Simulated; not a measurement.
Program: an electronic-structure code.

The input (input.yaml):

```yaml
crystal:
  periodic: [false, false, false]
  atoms:
    - { symbol: Si, position_ang: [-0.077124, 0.055227, 0.037268] }
    - { symbol: Cl, position_ang: [0.044716, 0.002663, 2.141422] }
    - { symbol: F, position_ang: [1.424665, -0.10745, -0.490348] }
    - { symbol: H, position_ang: [-0.628547, 1.105662, -0.833316] }
    - { symbol: F, position_ang: [-0.629387, -1.302876, -0.575673] }
basis:
  gaussian: { orbitals: "6-31G" }
hamiltonian:
  xc: r2scan
  dispersion: d4
md:
  timestep: 2.5
  n_steps: 25
  ensemble: nvt_langevin
  temperature: 700.0
  initial_velocities: maxwell_boltzmann
  seed: 683157
  friction: 0.05
  masses: [{ species: Si, mass: 0.0 }]
```

Command:

```bash
$ dft run input.yaml --threads 1 --pin off --max-ram 2048MiB --backend cpu --events-out ev --progress --plain --runs-dir out
```

**Question.** Does this input run?

**Answer.** The input was rejected before any iteration.

```
Error: invalid value for `md.masses[].mass`: must be finite and > 0; got 0 u
```

The r2SCAN-D4/6-31G dynamics run behind this (5 atoms in its input) lasted 0.02 s of wall time on one thread of Arm Neoverse V2. The host was shared, so the time is rough. The program was a development build.
